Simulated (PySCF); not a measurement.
Positional isomers: azulene methoxy. All species are isolated molecules in the gas phase. One relaxed conformer stands for each flexible species; it need not be the lowest. Strings in code marks are SMILES.

The S1–T1 gap (TDA) from two functionals at the same geometries (PBE0-D4/def2-SVP), both in PySCF: PBE-D3(BJ)/def2-TZVP and PBE0-D4/def2-TZVP. Excitations are Tamm–Dancoff values on a coarser integration grid. The basis has no diffuse functions, so Rydberg states are missing or too high.

| species | PBE0-D4/def2-TZVP (eV) |
|---|---|
| `c1c(OC)cc2-c1ccccc2` (C–O–C–C torsion 0°) | 0.52 |
| `COc1ccc2cccc-2cc1` (C–O–C–C torsion 0°) | 0.41 |
| `COc1cccc2cccc-2c1` (C–O–C–C torsion 180°) | 0.58 |

**Question.** What does PBE-D3(BJ)/def2-TZVP give for each?

**Answer.** 
- `c1c(OC)cc2-c1ccccc2` (C–O–C–C torsion 0°): 0.44
- `COc1ccc2cccc-2cc1` (C–O–C–C torsion 0°): 0.35
- `COc1cccc2cccc-2c1` (C–O–C–C torsion 180°): 0.53
Over these rows, drawn at random from the members with no instability flagged (it was tested for open shells, ions and some series alone), PBE minus PBE0-D4: mean -0.06 eV, from -0.08 eV to -0.06 eV.
